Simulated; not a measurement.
A set of 12 reactions (redistribution), with CCSD(T)/CBS values in kJ/mol:

```json
{"reaction": "`B[SiH2]B` + `[CH3][Ge]([OH])([F])[Cl]` → `B[SiH2]BO` + `[CH3][GeH]([F])[Cl]`", "ΔE": "-89.5"}
{"reaction": "`C[O][Ge][Cl]` + `C[SiH](F)[SnH3]` → `C[O][Ge][F]` + `C[SiH](Cl)[SnH3]`", "ΔE": "35.8"}
{"reaction": "`N[SiH]([SiH3])O[SiH3]` + `O[Si]Cl` → `N[SiH]([SiH3])Cl` + `O[Si]O[SiH3]`", "ΔE": "-7.1"}
{"reaction": "`B[SiH2]N[SiH2]F` + `CCO[SiH2]C` → `B[SiH2]OCC` + `C[SiH2]N[SiH2]F`", "ΔE": "-4.1"}
{"reaction": "`C[SiH](O)[SiH](O)O` + `C[O][In]([NH2])[NH2]` → `CO[SiH](O)[SiH](O)O` + `[CH3][In]([NH2])[NH2]`", "ΔE": "-62.0"}
{"reaction": "`C[NH][GeH2][CH3]` + `F[Si](F)(F)[SeH]` → `[CH3][GeH2][SeH]` + `CN[Si](F)(F)F`", "ΔE": "-82.4"}
{"reaction": "`C[Se][Sn]([CH3])([F])[Cl]` + `F[SiH](F)Cl` → `C[Se][SiH](F)Cl` + `[CH3][Sn]([F])([F])[Cl]`", "ΔE": "121.2"}
{"reaction": "`C[Se][GaH2]` + `[CH3][SnH]([NH2])[OH]` → `[GaH2][SeH]` + `C[O][SnH]([CH3])[NH2]`", "ΔE": "51.4"}
{"reaction": "`F[SiH]([SeH])O[SiH3]` + `[Cl][SnH2][Cl]` → `F[SiH](Cl)O[SiH3]` + `[Cl][SnH2][SeH]`", "ΔE": "-37.2"}
{"reaction": "`O[SiH](I)[SiH2]F` + `OB(O)F` → `O[SiH](F)I` + `OB(O)[SiH2]F`", "ΔE": "6.3"}
{"reaction": "`N[Si](F)([SiH3])S` + `C[O][SnH]([F])[Cl]` → `CO[Si](N)(F)[SiH3]` + `[F][SnH]([SH])[Cl]`", "ΔE": "-81.3"}
{"reaction": "`[F][Ti]([F])([F])[Cl]` + `C[SiH](Cl)[SnH3]` → `[F][Ti]([F])([Cl])[Cl]` + `C[SiH](F)[SnH3]`", "ΔE": "-14.1"}
```

Gas-phase electronic energies from the program, PBE0-D4/def2-TZVP geometries. CCSD(T)/CBS adds triple-zeta CCSD(T) − MP2 to the extrapolated MP2 energy (def2 sets, frozen cores). This one scheme is used for every species. Functionals use def2-TZVPP. B3LYP here is the variant with VWN-RPA as its local correlation; programs differ in this. Elements past krypton have def2 core potentials. For Ga, Ge, I, In, Se, Sn, Ti outer-core shells are correlated without core-valence functions, which leaves a few kJ/mol of doubt a bond. Scalar relativity is left out up to krypton. Each species was taken in one conformer, which may not be the lowest.

(1) Give the mean, mean absolute and largest difference (level minus CCSD(T)/CBS, kJ/mol) for: r2SCAN-D4, PBE0-D4, ωB97X-V, B2PLYP, B3LYP, HF/def2-TZVPP, MP2/def2-TZVPP, CCSD/def2-TZVPP, CCSD(T)/def2-TZVPP, HF/def2-QZVPP, MP2/def2-QZVPP, SCS-MP2/def2-QZVPP, HF/CBS(def2), MP2/CBS(def2). (Estimate.)

The largest T1 diagnostic in the set is 0.024, for `[F][Ti]([F])([Cl])[Cl]` (customary mark 0.02).

CCSD(T)/CBS is a level of theory with its own doubt, and the functionals carry their triple-zeta basis error, so these figures describe this set and don't rank the functionals.

Results:

(1) The calculation gave: 
```
             level  mean  mean absolute  largest
         r2SCAN-D4   0.3            3.2      6.1
           PBE0-D4   0.4            4.3     10.3
           ωB97X-V  -0.4            3.6     12.7
            B2PLYP  -1.8            2.1     -4.1
             B3LYP  -2.8            4.0     -8.2
     HF/def2-TZVPP  -4.4           10.0    -19.1
    MP2/def2-TZVPP   0.0            2.3      5.1
   CCSD/def2-TZVPP  -0.8            3.2      5.8
CCSD(T)/def2-TZVPP  -0.2            1.5     -3.1
     HF/def2-QZVPP  -5.0            9.7    -19.4
    MP2/def2-QZVPP  -0.1            2.3      6.0
SCS-MP2/def2-QZVPP  -0.8            1.7     -3.4
      HF/CBS(def2)  -5.0            9.7    -19.4
     MP2/CBS(def2)   0.2            2.4      7.4
```

Wall times of runs on species here (4 to 15 atoms): PBE0-D4/def2-TZVPP single point (46 runs), 1.1 to 18 s each on 2 to 4 threads, plus one NVIDIA H100 GPU for 7 of the runs; r2SCAN-D4/def2-TZVPP single point (46 runs), 1.8 to 16 s each on 2 to 4 threads, plus one NVIDIA H100 GPU for 7 of the runs; MP2/def2-QZVPP single point (44 runs), 2.4 to 56 s each on 2 to 4 threads, plus one NVIDIA H100 GPU for 9 of the runs; CCSD(T)/def2-QZVPP single point (2 runs), 14 to 39 s each on 2 threads, plus one NVIDIA H100 GPU for one of the runs; CCSD(T)/def2-TZVPP single point (46 runs), 3 s to 11 min each on 2 to 4 threads, plus one NVIDIA H100 GPU for 11 of the runs; PBE0-D4/def2-TZVP vibrational analysis (33 runs), 22 s to 5.1 min each on 2 to 4 threads, plus one NVIDIA H100 GPU for one of the runs. They ran on various AMD EPYC, Arm Neoverse and Intel Xeon processors (where recorded). Some hosts and some GPUs were shared with other jobs. The program was a development build.
